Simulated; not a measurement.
`F[SiH]([AlH2])[AlH][Cl]` + NH₃ → `[NH2][AlH][Cl]` + `F[SiH2][AlH2]`  (cleavage of the Al–Si bond)

Gas-phase electronic energies from the program, PBE0-D4/def2-TZVP geometries. CCSD(T)/CBS is the MP2 limit (def2-TZVPP, def2-QZVPP) plus CCSD(T) − MP2 in def2-TZVPP, frozen cores. This one scheme is used for every species. DFT in def2-TZVPP. One conformer a species, not always the lowest. Close contacts that the SMILES don't draw, and that count in the energies: Cl···Al 2.51 Å in `F[SiH]([AlH2])[AlH][Cl]`.

| species | LC-ωPBE energy (Eh) |
| --- | --- |
| `F[SiH]([AlH2])[AlH][Cl]` | -1336.54916 |
| NH₃ | -56.55397 |
| `[NH2][AlH][Cl]` | -759.09967 |
| `F[SiH2][AlH2]` | -634.03251 |

(1) Work out ΔE.

Largest T1 diagnostic among the species: 0.013.

## Answers

(1) ΔE = (-759.09967) + (-634.03251) − (-1336.54916) − (-56.55397) = -0.02905 Eh = -0.79 eV. CCSD(T)/CBS gives -0.78 eV.

From PBE to PBE0 (25 % exact exchange), in def2-TZVPP and without D4, ΔE moves by −0.08 eV. At CCSD(T), def2-SVP lies −0.08 eV from the extrapolated value and def2-TZVPP −0.02 eV.

Wall times of runs on species here (4 to 9 atoms): CCSD(T)/def2-SVP single point (4 runs), 0.5 to 3.7 s each; PBE0-D4/def2-TZVP vibrational analysis (4 runs), 7.5 s to 2.7 min each. They ran on 2 to 4 threads of various AMD EPYC and Arm Neoverse processors (where recorded). Some hosts were shared, and the program was a development build.
